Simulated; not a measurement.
Cm2+, 94 electrons, occupied as [Rn] 5f8 (the NIST ground configuration).

Calculated with a radial shooting solver on a logarithmic mesh with Libxc functionals: Dirac Kohn-Sham, PBE, spin-unpolarised, spherical densities, point nucleus; open shells are shared between the two j in proportion to 2j + 1.

Energy parts (eV):
total: -853507.35
kinetic: 1074933.10
electron-nucleus: -2229377.61
Hartree: 315046.55
exchange-correlation: -14109.39

Orbitals (lengths in bohr, moments of r in powers of bohr):
orbital     occ.  eigenvalue (eV)       <r^4>
1s1/2          2        -128652.1   1.549e-07
2s1/2          2        -24431.09  0.00002057
2p1/2          2        -23579.83  0.00001163
2p3/2          4        -18835.14  0.00002369
3s1/2          2        -6259.574   0.0007309
3p1/2          2        -5874.595   0.0006159
3p3/2          4        -4768.934    0.001033
3d3/2          4        -4173.789   0.0006461
3d5/2          6        -3955.331   0.0007470
4s1/2          2        -1643.422     0.01452
4p1/2          2        -1468.163     0.01464
4p3/2          4        -1173.729     0.02327
4d3/2          4        -899.2221     0.02380
4d5/2          6        -845.9491     0.02696
4f5/2          6        -484.5081     0.02669
4f7/2          8        -470.1262     0.02833
5s1/2          2        -381.0776      0.2483
5p1/2          2        -310.9897      0.2930
5p3/2          4        -237.7945      0.4713
5d3/2          4        -135.9504      0.7635
5d5/2          6        -125.0692      0.8801
6s1/2          2         -66.2168       6.149
6p1/2          2         -45.8736       10.08
6p3/2          4         -34.4556       19.00
5f5/2    3.42857         -17.4295       8.612
5f7/2    4.57143         -16.1129       10.29

The highest occupied level is 5f7/2 at -16.113 eV. The density falls to 0.001 e/bohr^3 at r = 3.68 bohr. Summed over all electrons, <r^2> = 55.65 bohr^2, which gives a Langevin (diamagnetic) susceptibility term of -44.1 x 10^-6 cm^3/mol.

Run time: the calculation behind this took 0.3 s on one thread (processor not recorded).
